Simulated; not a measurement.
Isoelectronic series with 47 electrons, each ion in its NIST ground configuration. Method: scalar-relativistic Kohn-Sham, SCAN, spin-polarised, spherical densities, finite nucleus; open shells are filled with parallel spins first (spin-orbit coupling, left out, can overturn this in heavy ions); meta-GGA in the generalised Kohn-Sham scheme; Fermi nuclear charge, rms radius of each element as measured or else 0.836 A^(1/3) + 0.57 fm; computed with a radial shooting solver on a logarithmic mesh with Libxc functionals. Total energies (hartree) and orbital eigenvalues (eV):

ion,configuration,E (hartree),4f up,4d down
Sm15+,[Kr] 4d10 4f1,-10359.6176,-289.5097,-426.3426
Tb18+,[Kr] 4d10 4f1,-11599.1169,-406.3226,-561.3610
Er21+,[Kr] 4d10 4f1,-12919.1353,-539.5001,-712.5384
Lu24+,[Kr] 4d10 4f1,-14321.7437,-688.7223,-879.7564
W27+,[Kr] 4d10 4f1,-15809.2259,-853.7970,-1062.959
Ir30+,[Kr] 4d10 4f1,-17383.9623,-1034.591,-1262.127
Hg33+,[Kr] 4d10 4f1,-19048.6982,-1231.015,-1477.266
Bi36+,[Kr] 4d10 4f1,-20806.5285,-1443.005,-1708.401
Rn39+,[Kr] 4d10 4f1,-22660.5964,-1670.519,-1955.572
Ac42+,[Kr] 4d10 4f1,-24615.4803,-1913.526,-2218.824
U45+,[Kr] 4d10 4f1,-26674.2886,-2172.011,-2498.223
Am48+,[Kr] 4d10 4f1,-28843.1179,-2445.961,-2793.830
Cf51+,[Kr] 4d10 4f1,-31127.8952,-2735.368,-3105.716
Md54+,[Kr] 4d10 4f1,-33533.5275,-3040.241,-3433.969

Time and hardware: 14 timed runs behind this took 0.15 to 0.24 s of wall time each (median 0.17 s), on one thread (processor not recorded).
